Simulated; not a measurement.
Input and output for CHGaO$_{2}$.

```yaml
crystal:
  periodic: [false, false, false]
  atoms:
    - {symbol: O, position_ang: [1.742774, -1.386467, 1.517973]}
    - {symbol: C, position_ang: [0.862057, -1.052225, 0.851484]}
    - {symbol: O, position_ang: [-0.023917, -0.719031, 0.181902]}
    - {symbol: Ga, position_ang: [-0.590221, 1.922821, -0.976980]}
    - {symbol: H, position_ang: [-1.940792, 1.161402, -1.615880]}
basis:
  gaussian: {orbitals: def2-SVPD}
hamiltonian: {xc: {name: SPW92}}
```

```sh
$ dft run in.yaml --threads 2 --pin off --events-out ev --progress --plain --max-ram 4352MiB
```

It prints (some lines left out):

```
Functional definition: SPW92
1018 factors; their error is unknown
mean field evaluation 1: about -57388.2021 eV, gradient 5.9e1 eV
mean field evaluation 2: about -57373.8456 eV, gradient 1.1e2 eV
mean field evaluation 4: about -57393.7440 eV, gradient 4.6e0 eV
mean field evaluation 8: about -57393.7772 eV, gradient 1.2e-1 eV
mean field evaluation 16: about -57393.7308 eV, gradient 9.8e-5 eV
mean field -57393.73075480 eV, -2109.1807023710 hartree, gradient 2.2e-5 eV, S^2 0.000000; 0 other end points of the search recorded, 0 dependent functions left out
reference -57393.73080317 eV, -2109.1807041486 hartree; 27, 27 occupied and 85, 85 virtual orbitals, 1018 factors
Total energy: -57393.73080317 eV, -2109.1807041486 hartree
```

It took 0.75 s on 2 threads of an Arm Neoverse V1 on a shared host, with 0.13 GiB of host memory at the peak.
